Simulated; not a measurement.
# Which is lower?

The two ends of one reaction step of C2H8BNS, singlet (PBE0-D4/def2-TZVP).

A:

```
atom    x (Å)    y (Å)    z (Å)
  B1   0.7539   0.2874   0.9826
  S2   0.5067  -0.6734   2.5099
  N3  -0.0188   0.0522  -0.1505
  C4  -1.0621  -0.9401  -0.2413
  C5   0.1632   0.8036  -1.3699
  H6   0.9599   1.5344  -1.2409
  H7   1.5951   1.1345   0.9553
  H8   1.4644  -0.0532   3.2118
  H9  -1.1657  -1.4811   0.6987
 H10  -0.8413  -1.6662  -1.0323
 H11  -2.0252  -0.4722  -0.4756
 H12   0.4269   0.1410  -2.2029
 H13  -0.7569   1.3331  -1.6448
```

B:

```csv
atom,x (Å),y (Å),z (Å)
B1,-0.1522,0.1332,0.8392
S2,3.7877,0.7547,0.8154
N3,-1.0386,-0.1869,-0.1098
C4,-2.2992,-0.5010,-0.6879
C5,0.3191,-0.0675,-0.6437
H6,2.5035,0.4947,0.5083
H7,-0.0001,0.3720,1.9886
H8,3.4936,0.9722,2.1057
H9,-3.0732,-0.4817,0.0812
H10,-2.2792,-1.4962,-1.1436
H11,-2.5587,0.2219,-1.4679
H12,0.7916,-0.9936,-0.9771
H13,0.5058,0.7783,-1.3084
```

Basis: def2-TZVPP; cores frozen in the correlated methods. B3LYP uses VWN-RPA correlation.

**Question.** Which structure is lower at CCSD(T), and by how much? (An estimate is asked for; the value comes from the calculation.)

**Answer.** By the calculation: A, by 264.8 kJ/mol (electronic energy, against the other). By their contacts, A is C₂H₈BNS ([CH3][N]([CH3])[BH][SH]) and B is a complex of C₂H₆BN ([CH3][N]1[BH][CH2]1) + H₂S.

All methods give the same order:

```json
{"method": "SPW92", "E(B) − E(A) (kJ/mol)": "272.3"}
{"method": "PBE-D4", "E(B) − E(A) (kJ/mol)": "253.3"}
{"method": "BLYP-D4", "E(B) − E(A) (kJ/mol)": "251.0"}
{"method": "r2SCAN-D4", "E(B) − E(A) (kJ/mol)": "263.6"}
{"method": "B97M-V", "E(B) − E(A) (kJ/mol)": "258.6"}
{"method": "PBE0-D4", "E(B) − E(A) (kJ/mol)": "262.9"}
{"method": "B3LYP-D4", "E(B) − E(A) (kJ/mol)": "258.6"}
{"method": "r2SCAN0-D4", "E(B) − E(A) (kJ/mol)": "268.6"}
{"method": "BHLYP-D4", "E(B) − E(A) (kJ/mol)": "270.4"}
{"method": "CAM-B3LYP-D4", "E(B) − E(A) (kJ/mol)": "261.2"}
{"method": "wB97X-V", "E(B) − E(A) (kJ/mol)": "261.3"}
{"method": "wB97M-V", "E(B) − E(A) (kJ/mol)": "258.4"}
{"method": "B2PLYP", "E(B) − E(A) (kJ/mol)": "257.9"}
{"method": "PBE-QIDH", "E(B) − E(A) (kJ/mol)": "270.0"}
{"method": "RPA on PBE", "E(B) − E(A) (kJ/mol)": "259.3"}
{"method": "HF", "E(B) − E(A) (kJ/mol)": "261.6"}
{"method": "MP2", "E(B) − E(A) (kJ/mol)": "267.4"}
{"method": "CCSD", "E(B) − E(A) (kJ/mol)": "263.9"}
{"method": "CCSD(T)", "E(B) − E(A) (kJ/mol)": "264.8"}
```

No T1 diagnostic of these runs exceeds 0.013.

Labels in which every atom is bracketed show which atoms are joined, not bond orders.

For scale, one of the runs: CCSD(T)/def2-TZVPP, 278 basis functions, launched by `dft run in.yaml --threads 8 --pin off --events-out ev --progress --plain --max-ram 19148MiB`. Hardware: 8 CPU threads of a Oxide Virtual Turin-like, shared host. Wall time 94 s; peak host memory 7.9 GiB.
